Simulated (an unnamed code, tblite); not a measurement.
Series SnHX3: vertical triplet (eV) at several levels, gas phase, relaxed structures; the unnamed code, xTB through tblite. Core potentials for Sn in the def2 sets, no spin–orbit coupling. xTB has no spin-polarisation term. A dash marks a value that wasn't run or was left out as unsound. The structures are stationary points that may keep the symmetry of their start. Remarks come from the PBE and PBE0 runs and from stability tests at other levels; not every state was tested. HOMO above LUMO (over both spins in singlets and doublets, within one spin in higher multiplets; at PBE or PBE0), or a gap under 0.15 eV within one spin, warns that the state may not be the lowest or that an electron is smeared out.

| species | state | geometry | GFN1-xTB | GFN2-xTB | PBE-D4/def2-TZVP | r2SCAN-D4/def2-TZVP | PBE0-D4/def2-TZVP | remarks |
| --- | --- | --- | --- | --- | --- | --- | --- | --- |
| SnHBr3 | singlet | PBE0-D4/def2-SVP | 3.27 | 2.67 | 3.88 | 4.18 | 4.46 | gap within one spin near zero at PBE or PBE0 (triplet) |
| SnHF3 | singlet | PBE0-D4/def2-TZVP | 4.88 | 5.14 | 5.73 | 6.05 | 6.38 | – |
| SnH(NCO)3 (C3HN3O3Sn) | singlet | r2SCAN-D4/def2-SVP | 4.17 | 3.79 | 4.62 | 4.93 | 5.43 | gap within one spin near zero at PBE or PBE0 (triplet) |
| SnH(OMe)3 (C3H10O3Sn) | singlet | PBE-D4/def2-SVP | 4.31 | 3.64 | 4.06 | 4.33 | 4.80 | gap within one spin near zero at PBE or PBE0 (triplet) |
| SnHEt3 (C6H16Sn) | singlet | r2SCAN-D4/def2-SVP | 5.57 | 5.29 | 5.74 | 5.94 | 6.13 | gap within one spin near zero at PBE or PBE0 (triplet) |
| SnH(OtBu)3 (C12H28O3Sn) | singlet | PBE-D4/def2-SVP | 3.90 | 3.44 | 3.98 | 4.25 | 4.73 | – |
| SnH(NHtBu)3 (C12H31N3Sn) | singlet | PBE-D4/def2-SVP | 3.60 | 3.32 | – | – | 4.59 | gap within one spin near zero at PBE or PBE0 (triplet), HOMO above LUMO (triplet) |

Over the 6 species that have every level, the mean is 4.35 at GFN1-xTB, 4.00 at GFN2-xTB, 4.67 at PBE-D4/def2-TZVP, 4.95 at r2SCAN-D4/def2-TZVP, 5.32 at PBE0-D4/def2-TZVP.

Timing: PBE-D4/def2-SVP relaxation in the unnamed code (3 runs, 17 to 47 atoms), 23 to 61 s each on 2 to 4 threads, plus one NVIDIA H100 GPU for 2 of the runs. The hosts and some GPUs were shared with other jobs. The unnamed code was a development build.
